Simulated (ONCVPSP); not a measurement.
LDA (Perdew-Zunger) ONCV dataset for nickel (Ni), scalar-relativistic all-electron reference.

nickel, optimised norm-conserving Vanderbilt (ONCV), made with ONCVPSP 4.0.1 (LDA (Perdew-Zunger), scalar-relativistic). Core [Ne] 3s2, reference 3p6 3d8 4s2. Waves: 4s: rc 1.75 bohr, ncon 4, nbas 7, qcut 3.7 1/bohr, 1 projector; 3p: rc 0.80 bohr, ncon 4, nbas 7, qcut 11.6 1/bohr, 3 projectors, debl 0.7 Ha; 3d: rc 1.15 bohr, ncon 3, nbas 8, qcut 13.4 1/bohr, 3 projectors, debl 1.4 Ha. Local part: polynomial inside 0.50 bohr (lpopt 5, dvloc0 1 Ha). Core correction: Teter function, fcfact 5.75, rcfact 1.35.

In the p channel the program set the typed energies aside and used -2.619, 0.250, 0.950 Ha.

All-electron outer shells of the reference configuration (LDA (Perdew-Zunger), scalar-relativistic, ld1.x):

```json
{"shell": "3s", "level (eV)": "-110.50", "outermost node (bohr)": "0.30", "outermost maximum (bohr)": "0.64"}
{"shell": "3p", "level (eV)": "-71.26", "outermost node (bohr)": "0.27", "outermost maximum (bohr)": "0.65"}
{"shell": "3d", "level (eV)": "-9.14", "outermost node (bohr)": "–", "outermost maximum (bohr)": "0.63"}
{"shell": "4s", "level (eV)": "-5.87", "outermost node (bohr)": "0.92", "outermost maximum (bohr)": "2.21"}
```

Problem. Estimate the cutoffs (Ha) at which the residual kinetic energy of the hardest occupied pseudo-wave falls to 1 and 0.1 mHa per electron.

Solution. 69 Ha and 191 Ha.

Problem. What does a ghost test show?

Solution. Ghosts flagged at negative energy: s at -627.7 eV, p at -12638.2 eV; GHOST(+) flagged for s at 10.8 eV. A true bound ghost makes a file unfit for plane-wave use.

Its largest configuration-test error is -97 meV (3p6 3d9 4s0). 2 of 4 tests not solved or not reliable.

The ONCVPSP run behind this took 3.6 s on one thread (processor not recorded).
